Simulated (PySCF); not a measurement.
This PySCF input asks for the NMR shieldings of SMILES C=C(C#N)C(=O)N(C)BN, C5H8BN3O; the geometry comes from GFN2-xTB.

```python
import basis_set_exchange as bse
import numpy as np
from pyscf import gto, dft
from pyscf.prop import nmr

atoms = """
C    -2.716042    0.378269   -0.271579
C    -1.615419    0.249025    0.465994
C    -1.656685   -0.210471    1.800718
N    -1.666594   -0.570791    2.889772
C    -0.258970    0.716380   -0.032581
O    -0.112315    1.902288   -0.265192
N     0.693935   -0.232304   -0.183311
C     0.331279   -1.619410    0.057127
B     2.078646    0.088806   -0.539260
N     2.470840    1.384819   -0.774749
H    -3.688820    0.107073    0.105534
H    -2.662360    0.759964   -1.277243
H    -0.593134   -1.879785   -0.463272
H     0.200885   -1.817812    1.124039
H     1.127444   -2.258273   -0.315080
H     2.837323   -0.798774   -0.614153
H     1.813253    2.148126   -0.709028
H     3.407975    1.659186   -1.009392
"""
names = dict.fromkeys(["C", "N", "O", "B", "H"], "pcSseg-1")
basis = {el: gto.basis.parse(bse.get_basis(n, elements=[el], fmt="nwchem")) for el, n in names.items()}
mol = gto.M(atom=atoms, basis=basis, charge=0, verbose=0)
mf = dft.RKS(mol, xc="PBE0")
mf.grids.level = 2
mf.grids.alignment = dft.numint.BLKSIZE   # the property module wants whole blocks of grid points
mf.conv_tol = 1e-9
mf.kernel()

calc = nmr.RKS(mf)   # GIAO
C = mf.mo_coeff
Co = C[:, mf.mo_occ > 0]
resp = mf.gen_response(singlet=True, hermi=2)
def vind(x):   # induced exchange potential for any number of trial vectors
    d = np.einsum("pi,xij,qj->xpq", C, 2 * x.reshape(-1, C.shape[1], Co.shape[1]), Co, optimize=True)
    return np.einsum("xpq,pi,qj->xij", resp(d - d.transpose(0, 2, 1)), C, Co, optimize=True).ravel()
mo1, _ = nmr.rhf.solve_mo1(calc, with_cphf=vind)
sigma = calc.kernel(mo1)
for i, s in enumerate(sigma):   # ppm
    print("%2d %-2s %9.2f" % (i, mol.atom_pure_symbol(i), np.trace(s) / 3))
```

Q: Give the expected output.

A: 
```
 0 C      42.05
 1 C      54.67
 2 C      66.04
 3 N     -60.71
 4 C      10.91
 5 O    -125.67
 6 N     115.68
 7 C     146.74
 8 B      73.01
 9 N     163.54
10 H      25.14
11 H      25.19
12 H      28.67
13 H      27.86
14 H      28.53
15 H      27.43
16 H      24.82
17 H      27.87
```

These numbers come from an equivalent density-fitted implementation of the same equations, which agrees with the script to about 0.01 ppm for H and up to a few tenths of a ppm for heavy atoms, so last digits may differ.

Size and cost of the density-fitted run: 210 basis functions, 75 s wall time on 1 thread of an Arm Neoverse N1, shared host; peak memory 0.92 GiB.
